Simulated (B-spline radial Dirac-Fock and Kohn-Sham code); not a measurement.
Method: the Dirac equation of a negative muon with reduced mass in the field of a spherical finite nucleus, with the Uehling potential to all orders; nuclear polarisation, deformation, hyperfine structure, self-energy, higher-order vacuum polarisation, relativistic recoil and electron screening are left out. Computed with a radial atomic solver. The nuclear charge is a uniformly charged sphere.

Question: A muonic atom of atomic mass 258.10 u emits these computed lines: 2p3/2 → 1s1/2 6983 keV, 3d5/2 → 2p3/2 3545 keV, 4f7/2 → 3d5/2 1430 keV, 5g9/2 → 4f7/2 658.2 keV. Which element is it, and what rms charge radius was used?

Answer: Mendelevium (Z = 101, nuclide ²⁵⁸Md); the high transitions hardly feel the nucleus and fix Z. The 2p → 1s line lies 19820 keV below the value for a point nucleus without QED, which for this nuclear model gives a radius near 5.89 fm (5.8921 fm was used).
